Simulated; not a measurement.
Reactions of CH$_{7}$BN$_{2}$O, SMILES `CNB(N)O`.

Gas-phase electronic energies from the program, PBE0-D4/def2-TZVP geometries. CBS: MP2 limit from def2 TZ/QZ plus the TZ coupled-cluster correction, frozen cores. Elements past krypton have def2 core potentials. For Br, Ga, Ge, Sn, Ti outer-core shells are correlated without core-valence functions, which leaves a few kJ/mol of doubt a bond. Scalar relativity is left out up to krypton. Each species was taken in one conformer, which may not be the lowest.

Question: Order these by ΔE at CCSD(T)/CBS, lowest first. (An estimate is asked.)
A. `CNB(N)O` + `C[O][GeH2][CH3]` → `CNB(C)N` + `C[O][GeH2][OH]`
B. `CNB(N)O` + `BCOC` → `BB(N)O` + `CNCOC`
C. `CNB(N)O` + `N#[C][Ga]([Cl])[Cl]` → `N#CB(N)O` + `C[NH][Ga]([Cl])[Cl]`
D. `CNB(N)O` + `C[SiH2][SnH3]` → `CNB(C)O` + `N[SiH2][SnH3]`
E. `CNB(N)O` + `C=N[SiH](O)Br` → `C=NB(N)O` + `CN[SiH](O)Br`
F. `CNB(N)O` + `[OH][Ti]([Cl])([Cl])[Cl]` → `C[O][Ti]([Cl])([Cl])[Cl]` + `NB(N)O`
G. `CNB(N)O` + `CCCN` → `NCB(N)O` + ethylmethylamine
H. `CNB(N)O` + `[OH][Al]([SH])[CH2]F` → `NB(O)CF` + `C[NH][Al]([OH])[SH]`

Answer: H (-34.2 kJ/mol), F (-8.6 kJ/mol), C (+0.9 kJ/mol), E (+13.6 kJ/mol), D (+34.6 kJ/mol), A (+60.0 kJ/mol), G (+97.5 kJ/mol), B (+142.9 kJ/mol).

Largest T1 diagnostic: 0.024, for `[OH][Ti]([Cl])([Cl])[Cl]`.

Wall-clock times of runs on species here: PBE0-D4/def2-TZVP vibrational analysis (18 runs), 73 s to 10 min each. They ran on 2 to 8 threads of various AMD EPYC, Arm Neoverse and Intel Xeon processors (where recorded). Some shared hosts; development build.
